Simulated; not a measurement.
Results of a calculation; reference values are marked as such.
Species: Cm XXIV. Configuration: [Xe] 4f14 5d5.

Code: a radial shooting solver on a logarithmic mesh with Libxc functionals. Model: scalar-relativistic Kohn-Sham, PBE, spin-unpolarised, spherical densities, point nucleus.

Energy parts (eV):
total: -844462.09
kinetic: 1015598.62
electron-nucleus: -2117229.21
Hartree: 270452.03
exchange-correlation: -13283.53

Orbitals (lengths in bohr, moments of r in powers of bohr; <r^-3> diverges for s and p1/2):
\begin{tabular}{lrrrrrr}
orbital & occ. & eigenvalue (eV) & <r^2> & <1/r> & <r^-3> & <r^4> \\ \hline
1s & 2 & -129540.2 & 0.0002308 & 133.4 & - & 1.547e-07 \\
2s & 2 & -25073.42 & 0.003430 & 31.43 & - & 0.00002074 \\
2p & 6 & -20577.94 & 0.003148 & 25.51 & 57120 & 0.00001984 \\
3s & 2 & -6825.674 & 0.02197 & 11.53 & - & 0.0007290 \\
3p & 6 & -5591.155 & 0.02401 & 9.886 & 14110 & 0.0009018 \\
3d & 10 & -4597.998 & 0.02006 & 9.124 & 1504 & 0.0006994 \\
4s & 2 & -2177.700 & 0.09996 & 5.059 & - & 0.01424 \\
4p & 6 & -1773.802 & 0.1178 & 4.398 & 3829 & 0.02012 \\
4d & 10 & -1394.820 & 0.1271 & 3.979 & 377.0 & 0.02457 \\
4f & 14 & -1003.448 & 0.1210 & 3.652 & 86.67 & 0.02518 \\
5s & 2 & -880.5325 & 0.3908 & 2.400 & - & 0.2089 \\
5p & 6 & -743.7760 & 0.4771 & 2.106 & 1086 & 0.3128 \\
5d & 5 & -604.0077 & 0.5788 & 1.863 & 100.5 & 0.4687 \\
6s & 0 & -469.0885 & 1.207 & 1.335 & - & 1.930 \\
6p & 0 & -412.4435 & 1.452 & 1.199 & 423.8 & 2.796 \\
\end{tabular}

The highest occupied level is 5d at -604.01 eV. For comparison, the ionisation energy in NIST's Atomic Spectra Database is 611 eV (theoretical). In exact Kohn-Sham theory the highest level is minus the ionisation energy, but local and semilocal functionals leave it too shallow, through self-interaction and a potential that decays too fast; potentials with the right tail come closer. The density falls to 0.001 e/bohr^3 at r = 1.65 bohr.

Beside tabulated values, note that spin-unpolarised runs miss the spin-polarisation part of the exchange energy of open shells, and scalar-relativistic runs lack spin-orbit coupling.

Time and hardware: the calculation behind this needed 0.21 s of wall time on one thread (processor not recorded).
